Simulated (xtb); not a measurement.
H$_{3}$Si, charge +1, singlet, from a rough starting geometry (a state made from the parent by changing its charge); GFN2-xTB (xtb 6.7.1).

Here is a job for xtb.
```
$ xtb mol.xyz --gfn 2 --chrg 1 --opt vtight --json

# file mol.xyz
4

Si    -0.02549085     0.00002699    -0.02158597
H     -0.64692836     1.33756516     0.01572094
H      1.46695441    -0.15989927    -0.03106023
H     -0.81943355    -1.22065137     0.06736127
```

The log (banner, timings and long lists left out):

```
   ID    Z sym.   atoms
    1   14 Si     1
    2    1 H      2-4

           -------------------------------------------------
          |                Calculation Setup                |
           -------------------------------------------------

           -------------------------------------------------
          |                 G F N 2 - x T B                 |
           -------------------------------------------------

          ...................................................
          :                      SETUP                      :
          :.................................................:
          :  # basis functions                  13          :
          :  # atomic orbitals                  12          :
          :  # shells                            6          :
          :  # electrons                         6          :
          :  max. iterations                   250          :
          :  Hamiltonian                  GFN2-xTB          :
          :  restarted?                      false          :
          :  GBSA solvation                  false          :
          :  PC potential                    false          :
          :  electronic temp.          300.0000000     K    :
          :  accuracy                    1.0000000          :
          :  -> integral cutoff          0.2500000E+02      :
          :  -> integral neglect         0.1000000E-07      :
          :  -> SCF convergence          0.1000000E-05 Eh   :
          :  -> wf. convergence          0.1000000E-03 e    :
          :  Broyden damping             0.4000000          :
          :  net charge                          1          :
          :  unpaired electrons                  0          :
          ...................................................

 iter      E             dE          RMSdq      gap      omega  full diag
   1     -2.7673537 -0.276735E+01  0.185E+01    4.65       0.0  T
   2     -2.8093873 -0.420335E-01  0.127E+01    3.85       1.0  T
   3     -2.8052941  0.409314E-02  0.231E+00    3.48       1.0  T
   4     -2.8099774 -0.468322E-02  0.962E-01    4.21       1.0  T
   5     -2.8123250 -0.234761E-02  0.361E-01    3.88       1.0  T
   6     -2.8124730 -0.148008E-03  0.135E-01    3.99       1.0  T
   7     -2.8124883 -0.153008E-04  0.841E-02    3.97       1.0  T
   8     -2.8124984 -0.101378E-04  0.239E-03    3.96      20.9  T
   9     -2.8124984 -0.101157E-08  0.208E-03    3.96      24.0  T
  10     -2.8124984 -0.631221E-08  0.291E-04    3.96     171.9  T
  11     -2.8124984 -0.112773E-09  0.716E-05    3.96     698.1  T

   *** convergence criteria satisfied after 11 iterations ***

         :::::::::::::::::::::::::::::::::::::::::::::::::::::
         ::                     SUMMARY                     ::
         :::::::::::::::::::::::::::::::::::::::::::::::::::::
         :: total energy              -2.787765599887 Eh    ::
         :: gradient norm              0.018332066852 Eh/a0 ::
         :: HOMO-LUMO gap              3.956868887269 eV    ::
         ::.................................................::
         :: SCC energy                -2.812498408806 Eh    ::
         :: -> isotropic ES            0.139892397388 Eh    ::
         :: -> anisotropic ES         -0.014341915675 Eh    ::
         :: -> anisotropic XC         -0.009017402799 Eh    ::
         :: -> dispersion             -0.000551803505 Eh    ::
         :: repulsion energy           0.024732808920 Eh    ::
         :: add. restraining           0.000000000000 Eh    ::
         :: total charge               1.000000000000 e     ::
         :::::::::::::::::::::::::::::::::::::::::::::::::::::

      -----------------------------------------------------------
     |                   =====================                   |
     |                        A N C O P T                        |
     |                   =====================                   |
     |               Approximate Normal Coordinate               |
     |                Rational Function Optimizer                |
      -----------------------------------------------------------
      -----------------------------------------------------------
     |                   =====================                   |
     |                        A N C O P T                        |
     |                   =====================                   |
     |               Approximate Normal Coordinate               |
     |                Rational Function Optimizer                |
      -----------------------------------------------------------

          ...................................................
          :                      SETUP                      :
          :.................................................:
          :   optimization level         verytight          :
          :   max. optcycles                   200          :
          :   ANC micro-cycles                  20          :
          :   degrees of freedom                 6          :
          :.................................................:
          :   RF solver                   davidson          :
          :   write xtbopt.log                true          :
          :   linear?                        false          :
          :   energy convergence         0.1000000E-06 Eh   :
          :   grad. convergence          0.2000000E-03 Eh/α :
          :   maxmium RF displ.          1.0000000          :
          :   Hlow (freq-cutoff)         0.1000000E-01      :
          :   Hmax (freq-cutoff)         5.0000000          :
          :   S6 in model hess.         20.0000000          :
          ...................................................

generating ANC from exact Hessian ...
Using Lindh-Hessian (1995)
 Shifting diagonal of input Hessian by    9.7611829408487637E-003
 Lowest  eigenvalues of input Hessian
    0.000000    0.000000    0.000000    0.000000    0.000000    0.000000
[...]
 * total energy  :    -2.7877656 Eh     change       -0.7720491E-11 Eh
 * total energy  :    -2.7843804 Eh     change        0.3385207E-02 Eh
 * total energy  :    -2.7884056 Eh     change       -0.4025164E-02 Eh
 * total energy  :    -2.7884704 Eh     change       -0.6483042E-04 Eh
 * total energy  :    -2.7884784 Eh     change       -0.7962803E-05 Eh
 * total energy  :    -2.7884784 Eh     change       -0.2225049E-07 Eh
   *** GEOMETRY OPTIMIZATION CONVERGED AFTER 6 ITERATIONS ***
[...]
          :.................................................:
          :  # basis functions                  13          :
          :  # atomic orbitals                  12          :
          :  # shells                            6          :
          :  # electrons                         6          :
          :  max. iterations                   250          :
          :  Hamiltonian                  GFN2-xTB          :
          :  restarted?                      false          :
          :  GBSA solvation                  false          :
          :  PC potential                    false          :
          :  electronic temp.          300.0000000     K    :
          :  accuracy                    1.0000000          :
          :  -> integral cutoff          0.2500000E+02      :
          :  -> integral neglect         0.1000000E-07      :
          :  -> SCF convergence          0.1000000E-05 Eh   :
          :  -> wf. convergence          0.1000000E-03 e    :
          :  Broyden damping             0.4000000          :
          :  net charge                          1          :
          :  unpaired electrons                  0          :
          ...................................................

 iter      E             dE          RMSdq      gap      omega  full diag
   1     -2.8158907 -0.281589E+01  0.314E-05    4.04       0.0  T
   2     -2.8158907 -0.657252E-13  0.181E-05    4.04    2764.0  T
   3     -2.8158907 -0.208722E-13  0.338E-06    4.04   14809.4  T

   *** convergence criteria satisfied after 3 iterations ***

         :::::::::::::::::::::::::::::::::::::::::::::::::::::
         ::                     SUMMARY                     ::
         :::::::::::::::::::::::::::::::::::::::::::::::::::::
         :: total energy              -2.788478372386 Eh    ::
         :: gradient norm              0.000053781588 Eh/a0 ::
         :: HOMO-LUMO gap              4.035694798553 eV    ::
         ::.................................................::
         :: SCC energy                -2.815890694378 Eh    ::
         :: -> isotropic ES            0.140644540809 Eh    ::
         :: -> anisotropic ES         -0.013940685572 Eh    ::
         :: -> anisotropic XC         -0.009070920861 Eh    ::
         :: -> dispersion             -0.000552359975 Eh    ::
         :: repulsion energy           0.027412321992 Eh    ::
         :: add. restraining           0.000000000000 Eh    ::
         :: total charge               1.000000000000 e     ::
         :::::::::::::::::::::::::::::::::::::::::::::::::::::

           -------------------------------------------------
          |                Property Printout                |
           -------------------------------------------------

    * Orbital Energies and Occupations

         #    Occupation            Energy/Eh            Energy/eV
      -------------------------------------------------------------
         1        2.0000           -1.0002950             -27.2194
         2        2.0000           -0.6968823             -18.9631
         3        2.0000           -0.6968720             -18.9629 (HOMO)
         4                         -0.5485629             -14.9272 (LUMO)
         5                         -0.4771698             -12.9845
         6                         -0.4771543             -12.9840
         7                         -0.4262096             -11.5978
         8                         -0.3839038             -10.4466
         9                         -0.3839015             -10.4465
        10                          0.3503562               9.5337
        11                          0.3504701               9.5368
        12                          0.3524101               9.5896
      -------------------------------------------------------------
                  HL-Gap            0.1483091 Eh            4.0357 eV
             Fermi-level           -0.6227175 Eh          -16.9450 eV

     #   Z          covCN         q      C6AA      α(0)
     1  14 Si       2.754     0.641   168.608    28.515
     2   1 H        0.918     0.120     1.618     1.989
     3   1 H        0.918     0.120     1.617     1.989
     4   1 H        0.918     0.120     1.618     1.989

 Mol. C6AA /au·bohr⁶  :        278.081281
 Mol. C8AA /au·bohr⁸  :      15026.923111
 Mol. α(0) /au        :         34.482091

Wiberg/Mayer (AO) data.
largest (>0.10) Wiberg bond orders for each atom

 ---------------------------------------------------------------------------
     #   Z sym  total        # sym  WBO       # sym  WBO       # sym  WBO
 ---------------------------------------------------------------------------
     1  14 Si   2.694 --     2 H    0.898     4 H    0.898     3 H    0.898
     2   1 H    0.986 --     1 Si   0.898
     3   1 H    0.986 --     1 Si   0.898
     4   1 H    0.986 --     1 Si   0.898
 ---------------------------------------------------------------------------

Topologies differ in total number of bonds
Writing topology from bond orders to xtbtopo.mol

molecular dipole:
                 x           y           z       tot (Debye)
 q only:       -0.012      -0.020       0.014
   full:       -0.012      -0.020       0.014       0.070
molecular quadrupole (traceless):
                xx          xy          yy          xz          yz          zz
 q only:        0.685      -0.001       0.687      -0.072      -0.037      -1.371
  q+dip:        1.403      -0.002       1.407      -0.148      -0.076      -2.809
   full:       -0.220       0.001      -0.221       0.023       0.011       0.441

optimized geometry written to: xtbopt.xyz

           -------------------------------------------------
          | TOTAL ENERGY               -2.788478372386 Eh   |
          | GRADIENT NORM               0.000053781588 Eh/α |
          | HOMO-LUMO GAP               4.035694798553 eV   |
           -------------------------------------------------
```
